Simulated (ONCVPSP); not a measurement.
**An odd input for ONCVPSP 4.0.1 (U)**

Command:

```bash
oncvpsp.x < U.dat > U.out
```

Input:

```
# ATOM AND REFERENCE CONFIGURATION
# atsym  z   nc   nv     iexc    psfile
  U 92.00   13    5        4      upf
#
#   n    l    f
    1    0    2.00
    2    0    2.00
    2    1    6.00
    3    0    2.00
    3    1    6.00
    3    2   10.00
    4    0    2.00
    4    1    6.00
    4    2   10.00
    4    3   14.00
    5    0    2.00
    5    1    6.00
    5    2   10.00
    5    3    3.00
    6    0    2.00
    6    1    6.00
    6    2    1.00
    7    0   15.00
#
# PSEUDOPOTENTIAL AND OPTIMIZATION
# lmax
    3
#
#   l,   rc,      ep,       ncon, nbas, qcut
    0    2.00    0.00    3    7    4.70
    1    1.75    0.00    4    7    5.30
    2    4.00    0.00    3    7    3.80
    3    1.70    0.00    5   10    8.90
#
# LOCAL POTENTIAL
# lloc, lpopt,  rc(5),   dvloc0
    4    5    1.10    0.00
#
# VANDERBILT-KLEINMAN-BYLANDER PROJECTORs
# l, nproj, debl
    0    2    0.50
    1    2    2.90
    2    1    2.70
    3    2    0.80
#
# MODEL CORE CHARGE
# icmod, fcfact, rcfact
    0    0.00    0.00
#
# LOG DERIVATIVE ANALYSIS
# epsh1, epsh2, depsh
   -4.00    5.00    0.02
#
# OUTPUT GRID
# rlmax, drl
    6.00    0.01
#
# TEST CONFIGURATIONS
# ncnf
    4
# nvcnf
#   n    l    f
    5
    5    3    3.00
    6    0    2.00
    6    1    6.00
    6    2    1.00
    7    0    2.00
#
    5
    5    3    3.00
    6    0    2.00
    6    1    6.00
    6    2    1.00
    7    0    1.00
#
    5
    5    3    3.00
    6    0    2.00
    6    1    6.00
    6    2    1.00
    7    0    0.00
#
    5
    5    3    3.00
    6    0    1.00
    6    1    6.00
    6    2    1.00
    7    0    2.00
#
```

This is an input that runs to its end, with one change: occupation of the last valence shell set to 15.00. The unchanged file is no sound one. Note: ghosts flagged at negative energy: s at -273.9 eV, p at -66.1 eV, d at -41.5 eV; GHOST(+) flagged for f at 107.6 eV. A true bound ghost makes a file unfit for plane-wave use.

Question: How does the run end?

Answer: The program refuses the input: "test_data: reference configuration is negative ion".

```
ONCVPSP  (Optimized Norm-Conservinng Vanderbilt PSeudopotential)
scalar-relativistic version 4.0.1

test_data: reference configuration is negative ion
ERROR: test_data found   1 ERROR; stopping
```
